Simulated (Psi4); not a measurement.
C5H5In, charge -1, doublet, at the geometry of the source list (a state made from the parent by changing its charge; the spin is typed, not shown lowest) (core potentials on In) (a gas-phase anion, which may not be bound at this level); HF/def2-SVP run with Psi4.

Here is a job for Psi4.
```
memory 2 GB

molecule {
-1 2
In    1.50180000    0.15170000   -1.54640000
C     0.36990000   -1.04090000    0.48350000
C    -0.63820000   -0.90110000   -0.48390000
C    -0.91920000    0.46900000   -0.62320000
C    -0.08390000    1.17480000    0.25720000
C     0.71380000    0.24120000    0.94120000
H     0.72700000   -1.97450000    0.89300000
H    -1.19070000   -1.70740000   -0.94410000
H    -1.72360000    0.89110000   -1.20750000
H    -0.13520000    2.23310000    0.46670000
H     1.37820000    0.46310000    1.76370000
}

set {
  basis def2-svp
  reference uhf
  diis_max_vecs 3
}

energy('scf')
print_variables()
```

Problem. Write the output that Psi4 gives for this input, abridged.

Solution. 
```
   => Loading Basis Set <=

    Name: DEF2-SVP
    Role: ORBITAL
    Keyword: BASIS

    !!!  WARNING: ECP capability is in beta. Please check occupations closely.  !!!

         ---------------------------------------------------------
                                   SCF
               by Justin Turney, Rob Parrish, Andy Simmonett
                          and Daniel G. A. Smith
                              UHF Reference
         ---------------------------------------------------------

  ==> Geometry <==

    Molecular point group: c1
    Full point group: C1

    Geometry (in Angstrom), charge = -1, multiplicity = 2:

       Center              X                  Y                   Z               Mass
    ------------   -----------------  -----------------  -----------------  -----------------
         IN           0.585288925052     0.059161930734    -0.602710331286   114.903878776000
         C           -0.546611074948    -1.133438069266     1.427189668714    12.000000000000
         C           -1.554711074948    -0.993638069266     0.459789668714    12.000000000000
         C           -1.835711074948     0.376461930734     0.320489668714    12.000000000000
         C           -1.000411074948     1.082261930734     1.200889668714    12.000000000000
         C           -0.202711074948     0.148661930734     1.884889668714    12.000000000000
         H           -0.189511074948    -2.067038069266     1.836689668714     1.007825032230
         H           -2.107211074948    -1.799938069266    -0.000410331286     1.007825032230
         H           -2.640111074948     0.798561930734    -0.263810331286     1.007825032230
         H           -1.051711074948     2.140561930734     1.410389668714     1.007825032230
         H            0.461688925052     0.370561930734     2.707389668714     1.007825032230

  Running in c1 symmetry.

  Rotational constants: A =      0.15103  B =      0.05992  C =      0.05991 [cm^-1]
  Rotational constants: A =   4527.80686  B =   1796.28419  C =   1796.09308 [MHz]
  Nuclear repulsion =  294.312630923529355

  Charge       = -1
  Multiplicity = 2
  Electrons    = 57
  Nalpha       = 29
  Nbeta        = 28

  ==> Algorithm <==

  SCF Algorithm Type is DF.
  DIIS enabled.
  MOM disabled.
  Fractional occupation disabled.
  Guess Type is SAD.
  Energy threshold   = 1.00e-06
  Density threshold  = 1.00e-06
  Integral threshold = 1.00e-12

  ==> Primary Basis <==

  Basis Set: DEF2-SVP
    Blend: DEF2-SVP
    Number of shells: 55
    Number of basis functions: 121
    Number of Cartesian functions: 128
    Spherical Harmonics?: true
    Max angular momentum: 2

  Core potential: DEF2-SVP
    Number of shells: 4
    Number of ECP primitives: 18
    Number of ECP core electrons: 28
    Max angular momentum: 3

   => Loading Basis Set <=

    Name: (DEF2-SVP AUX)
    Role: JKFIT
    Keyword: DF_BASIS_SCF

  ==> Integral Setup <==

  SCF_SUBTYPE=INCORE selected. In-core MEM_DF algorithm will be used.
  Using in-core AOs.

  ==> MemDFJK: Density-Fitted J/K Matrices <==

    J tasked:                   Yes
    K tasked:                   Yes
    wK tasked:                   No
    Algorithm:                 Core
    Schwarz Cutoff:           1E-12
    Mask sparsity (%):       0.2732
    Fitting Condition:        1E-10

   => Auxiliary Basis Set <=

  Basis Set: (DEF2-SVP AUX)
    Blend: DEF2-UNIVERSAL-JKFIT
    Number of shells: 201
    Number of basis functions: 683
    Number of Cartesian functions: 854
    Spherical Harmonics?: true
    Max angular momentum: 5

  Minimum eigenvalue in the overlap matrix is 7.7279830173E-04.
  Reciprocal condition number of the overlap matrix is 1.0642496584E-04.
    Using symmetric orthogonalization.

  ==> Pre-Iterations <==

  SCF Guess: Superposition of Atomic Densities via on-the-fly atomic UHF (no occupation information).

   -------------------------
    Irrep   Nso     Nmo
   -------------------------
     A        121     121
   -------------------------
    Total     121     121
   -------------------------

  ==> Iterations <==

                           Total Energy        Delta E     RMS |[F,P]|

   @DF-UHF iter SAD:  -380.43086390160153   -3.80431e+02   0.00000e+00
   @DF-UHF iter   1:  -380.78319568536875   -3.52332e-01   6.27966e-03 ADIIS/DIIS
   @DF-UHF iter   2:  -380.83143788070606   -4.82422e-02   6.78392e-03 ADIIS/DIIS
   @DF-UHF iter   3:  -381.24739126795146   -4.15953e-01   9.41699e-04 ADIIS/DIIS
   @DF-UHF iter   4:  -381.26236864053988   -1.49774e-02   2.48943e-04 ADIIS/DIIS
   @DF-UHF iter   5:  -381.26451471711221   -2.14608e-03   1.23389e-04 ADIIS/DIIS
   @DF-UHF iter   6:  -381.26519314661346   -6.78430e-04   7.27826e-05 DIIS
   @DF-UHF iter   7:  -381.26551681882529   -3.23672e-04   4.00182e-05 DIIS
   @DF-UHF iter   8:  -381.26562658425280   -1.09765e-04   2.61198e-05 DIIS
   @DF-UHF iter   9:  -381.26569148714071   -6.49029e-05   1.74393e-05 DIIS
   @DF-UHF iter  10:  -381.26572682409727   -3.53370e-05   1.05413e-05 DIIS
   @DF-UHF iter  11:  -381.26573885792686   -1.20338e-05   7.09914e-06 DIIS
   @DF-UHF iter  12:  -381.26574355736665   -4.69944e-06   4.90504e-06 DIIS
   @DF-UHF iter  13:  -381.26574534314278   -1.78578e-06   3.41540e-06 DIIS
   @DF-UHF iter  14:  -381.26574588513421   -5.41991e-07   2.51150e-06 DIIS
   @DF-UHF iter  15:  -381.26574619958080   -3.14447e-07   1.86306e-06 DIIS
   @DF-UHF iter  16:  -381.26574638122452   -1.81644e-07   1.34520e-06 DIIS
   @DF-UHF iter  17:  -381.26574653895364   -1.57729e-07   1.06962e-06 DIIS
   @DF-UHF iter  18:  -381.26574667899314   -1.40040e-07   8.11407e-07 DIIS
  Energy and wave function converged.

  ==> Post-Iterations <==

   @Spin Contamination Metric:   1.159278214E-02
   @S^2 Expected:                7.500000000E-01
   @S^2 Observed:                7.615927821E-01
   @S   Expected:                5.000000000E-01
   @S   Observed:                5.000000000E-01

    Orbital Energies [Eh]
    ---------------------

    Alpha Occupied:

[...]
    Alpha Virtual:

[...]
    Beta Occupied:

[...]
      28A     -0.109863

    Beta Virtual:

[...]
    Final Occupation by Irrep:
              A
    DOCC [    28 ]
    SOCC [     1 ]
    NA   [    29 ]
    NB   [    28 ]

  @DF-UHF Final Energy:  -381.26574667899314

   => Energetics <=

    Nuclear Repulsion Energy =            294.3126309235293547
    One-Electron Energy =               -1188.6168551418709285
    Two-Electron Energy =                 513.0384775393483778
    Total Energy =                       -381.2657466789931959

  UHF NO Occupations:
  HONO-2 :   27  A 1.9992642
  HONO-1 :   28  A 1.9956438
  HONO-0 :   29  A 1.0000000
  LUNO+0 :   30  A 0.0043562
  LUNO+1 :   31  A 0.0007358
  LUNO+2 :   32  A 0.0005257
  LUNO+3 :   33  A 0.0000808

Computation Completed

Properties will be evaluated at   0.000000,   0.000000,   0.000000 [a0]

Properties computed using the SCF density matrix

 Multipole Moments:

 ------------------------------------------------------------------------------------
     Multipole            Electronic (a.u.)      Nuclear  (a.u.)        Total (a.u.)
 ------------------------------------------------------------------------------------

 L = 1.  Multiply by 2.5417464519 to convert [e a0] to [Debye]
 Dipole X            :         44.7956090          -45.4984072           -0.7027981
 Dipole Y            :          4.5279939           -4.5977639           -0.0697700
 Dipole Z            :        -46.1287488           46.8516424            0.7228936
 Magnitude           :                                                    1.0106277

 ------------------------------------------------------------------------------------

  Variable Map:
  ----------------------------------------------------------------------------
[...]
  Array Variable Map:
  ----------------------------------------------------------------------------
[...]
[...]
```
